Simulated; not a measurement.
Correlation energies from several functionals, in hartree. Species: Ac74+ [Ne] 3s2 3p3; U91+ 1s1; Li [He] 2s1. Method: non-relativistic Kohn-Sham, PBE, spin-polarised, spherical densities, point nucleus; computed with a radial shooting solver on a logarithmic mesh with Libxc functionals. Every spin shell is full or empty, so the densities are truly spherical. Functionals are evaluated on that one density, not self-consistently.

| functional | Ac74+ | U91+ | Li |
|---|---|---|---|
| PW92 | -2.0239 | -0.082309 | -0.15072 |
| VWN5 | -2.0292 | -0.082226 | -0.15140 |
| PZ | -2.0194 | -0.083383 | -0.15009 |
| Wigner | -0.76139 | 0 | -0.10418 |
| Chachiyo | -2.0015 | -0.082222 | -0.14757 |
| PBE | -0.66571 | -0.0059664 | -0.051003 |
| LYP | -0.78122 | 0 | -0.053766 |
| P86 | -1.2585 | -0.077938 | -0.052195 |
| PW91 | -0.84044 | -0.013036 | -0.057132 |
| AM05 | -1.8443 | -0.071681 | -0.13163 |
| OP (B88) | -0.74685 | 0 | -0.061891 |
| SCAN | -0.69632 | 0 | -0.045993 |

Run times: 3 timed runs behind this needed 0.1 to 0.18 s of wall time each, on one thread (processor not recorded).
